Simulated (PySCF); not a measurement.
Al(Cl)3(NH3) (AlCl3H3N), SMILES N.[Cl][Al]([Cl])[Cl] (of its parts, which are bonded in the computed structure), neutral, multiplicity 1. Atoms are numbered in the order given.

```xyz
8

Al     0.0000     0.0000     0.0156
Cl    -1.8098     1.0449     0.4100
Cl     1.8098     1.0449     0.4100
Cl     0.0000    -2.0898     0.4100
N      0.0000     0.0000    -2.0036
H      0.0000    -0.9591    -2.3628
H      0.8306     0.4795    -2.3628
H     -0.8306     0.4795    -2.3628
```
Charge 0, spin multiplicity 1.

Geometry: B3LYP-D3(BJ)/def2-SVP. The isomer is the one that the SMILES or the coordinates give; other isomers of the formula were not compared.

Computed with PySCF with PBE0/pcSseg-1.

GIAO shieldings, no solvent; atoms alike by connectivity are averaged. δ = σ(ref) − σ: ³⁵Cl against HCl (σ = 945.9 ppm); ¹⁵N against NH3 (σ = 267.4 ppm); ¹H against TMS (σ = 31.56 ppm), references at their B3LYP-D3(BJ)/def2-TZVP geometries, non-relativistic (without spin–orbit terms, shifts of atoms bonded to Cl or Br come out too high).

Computed chemical shifts:
```json
[
 {"nucleus": "³⁵Cl", "atoms": "Cl2, Cl3, Cl4", "count": "3", "δ (ppm)": "2.0"},
 {"nucleus": "¹⁵N", "atoms": "N5", "count": "1", "δ (ppm)": "49.4"},
 {"nucleus": "¹H", "atoms": "H6, H7, H8", "count": "3", "δ (ppm)": "2.64"}
]
```
